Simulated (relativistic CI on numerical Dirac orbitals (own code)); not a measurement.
F2+ to Ts2+: a trend down a group

Method of calculation: Dirac-Coulomb-Breit CI, KLI orbitals optimised for each configuration, QED by a radiative potential, valence Slater integrals scaled by 0.85 (own radial code, finite nucleus).

Each species is treated in one configuration, given outside its closed core. Radial values are for the open shell of highest l, unscaled and averaged over j; ζ includes the Breit term. Labels give the leading LS character, summed over repeated terms.

| Ion | Configuration | Its lowest level | LS weight (%) | ⟨r⟩ (bohr) | ⟨r²⟩ (bohr²) | Next level | E (cm⁻¹) | g_J | g√(J(J+1)) |
| --- | --- | --- | --- | --- | --- | --- | --- | --- | --- |
| F2+ | 2p3 | 4S°_3/2 | 100 | 0.8921 | 0.9952 | 2D°_5/2 | 31736 | 2.002 | 3.88 |
| Cl2+ | 3p3 | 4S°_3/2 | 100 | 1.613 | 3.033 | 2D°_3/2 | 19042 | 2.002 | 3.88 |
| Br2+ | 4p3 | 4S°_3/2 | 99 | 1.871 | 4.007 | 2D°_3/2 | 16424 | 1.992 | 3.86 |
| I2+ | 5p3 | ? | ? | ? | ? | ? | ? | ? | ? |
| At2+ | 6p3 | J = 3/2 (mixed) | 47 | 2.37 | 6.324 | 2D°_3/2 | 23725 | 1.548 | 3.00 |
| Ts2+ | 7p3 | J = 3/2 (mixed) | 46 | 2.524 | 7.225 | 4S°_3/2 | 73835 | 1.377 | 2.67 |

(1) Fill in the row of I2+.

With one configuration, terms of near-neutral atoms and ions can be 10 to 25 % off, and close levels can change places.

## Answers

(1) Its lowest level 4S°_3/2; LS weight (%) 91; ⟨r⟩ (bohr) 2.233; ⟨r²⟩ (bohr²) 5.631; Next level 2D°_3/2; E (cm⁻¹) 13244; g_J 1.933; g√(J(J+1)) 3.74.

Run times: 6 timed runs behind this took 0.06 to 0.24 s of wall time each (median 0.11 s), on one thread (processor not recorded).
